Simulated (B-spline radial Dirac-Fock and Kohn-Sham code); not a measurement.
L-shell conversion coefficients of Ra against transition energy

These are calculated numbers from a radial B-spline solver; the model is a Dirac-Hartree-Slater potential of the neutral atom with a Latter tail (no hole, which puts coefficients of high multipoles low close above an edge), finite nucleus with surface currents. Subshells within 1 keV of threshold and pair formation are left out.

```
energy (keV)        E1        E2        E3        E5        M1       M2
        21.6      4.86     12300  1.21e+06  2.58e+08       218    38800
        22.6      4.33      9790    929000  2.32e+08       190    31300
        26.7      2.81      4290    354000  1.26e+08       116    14200
        27.7      2.56      3570    286000  1.07e+08       104    12000
        36.3      1.26       943     60000  2.50e+07      46.7     3380
          50     0.537       197      9480  3.41e+06      18.1      780
        68.3     0.234      43.6      1590    427000      7.26      194
        88.1     0.119      13.0       378     75200      3.46     64.2
         100    0.0848      7.16       186     31500      2.39     37.5
         101    0.0826      6.84       176     29400      2.33     35.9
         154    0.0274     0.996      17.4      1640     0.692     6.37
         157    0.0261     0.914      15.7      1440     0.655     5.90
         200    0.0141     0.319      4.35       284     0.329     2.30
         250   0.00811     0.126      1.39      66.1     0.176    0.992
         285   0.00592    0.0748     0.727      28.7     0.122    0.616
         397   0.00276    0.0220     0.155      3.80    0.0491    0.193
         403   0.00267    0.0209     0.145      3.48    0.0471    0.184
         437   0.00223    0.0158     0.102      2.18    0.0378    0.140
         479   0.00183    0.0117    0.0688      1.30    0.0295    0.103
         500   0.00167    0.0102    0.0576      1.02    0.0262   0.0900
         581   0.00122   0.00646    0.0317     0.456    0.0175   0.0557
         737  0.000762   0.00333    0.0133     0.138   0.00928   0.0268
         775  0.000692   0.00292    0.0112     0.109   0.00812   0.0230
         922  0.000498   0.00189   0.00637    0.0495   0.00513   0.0138
        1000  0.000429   0.00156   0.00497    0.0350   0.00414   0.0109
        1370  0.000245  0.000778   0.00206    0.0103   0.00180  0.00456
        1910  0.000139  0.000394  0.000910   0.00338  0.000750  0.00189
        2000  0.000129  0.000360  0.000817   0.00293  0.000664  0.00167
```

Q: How fast do they fall between 1370 and 2000 keV?

A: As powers of the energy: E1 E^-1.70, E2 E^-2.04, E3 E^-2.45, E5 E^-3.31, M1 E^-2.64, M2 E^-2.65. Within one type (E or M) the higher multipoles fall faster.
